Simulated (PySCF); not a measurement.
CH4BrFO2Si, SMILES CO[Si](O)(F)Br. Atoms are numbered in the order given.

```xyz
10

C     -2.2488    -0.1075    -1.4110
O     -1.2520     0.8302    -1.0489
Si     0.2550     0.5075    -0.5326
O      1.1128    -0.2221    -1.7239
F      0.9193     1.9127    -0.1202
Br     0.2392    -0.7678     1.2919
H     -1.9312    -0.7142    -2.2758
H     -2.4856    -0.7828    -0.5708
H     -3.1579     0.4477    -1.6832
H      1.9642    -0.6168    -1.5004
```
Charge 0, spin multiplicity 1.

Coordinates come from a B3LYP-D3(BJ)/def2-SVP optimisation. Other conformers were not sampled.

All values below come from PySCF with HF/def2-TZVP.

ESP charges are fitted to the potential on shells at 1.4 to 2.0 van der Waals radii. Atomic charges (e):

```
atom  Löwdin  ESP fit  meta-Löwdin    IAO  Mulliken
----  ------  -------  -----------  -----  --------
C1     -0.30    -0.31        -0.02  -0.11     -0.12
O2      0.04    -0.21        -0.69  -0.73     -0.46
Si3    -0.27     0.67         1.70   1.79      1.16
O4     -0.13    -0.59        -0.80  -0.85     -0.62
F5     -0.03    -0.26        -0.55  -0.58     -0.39
Br6     0.18    -0.16        -0.31  -0.31     -0.29
H7      0.10     0.16         0.10   0.12      0.12
H8      0.10     0.12         0.09   0.12      0.12
H9      0.11     0.15         0.11   0.14      0.12
H10     0.19     0.42         0.37   0.39      0.36
```

Task: Give the Mayer and Wiberg (Löwdin basis) orders of the bonds. (The exact figures need the calculation; the answer reports its results.)

Result: 
```tsv
bond	Mayer	Wiberg
C1–O2	0.86	1.47
O2–Si3	1.18	1.56
Si3–O4	1.15	1.65
Si3–F5	1.02	1.63
Si3–Br6	1.07	1.67
C1–H7	0.98	0.94
C1–H8	0.98	0.94
C1–H9	0.98	0.94
O4–H10	0.85	1.01
```
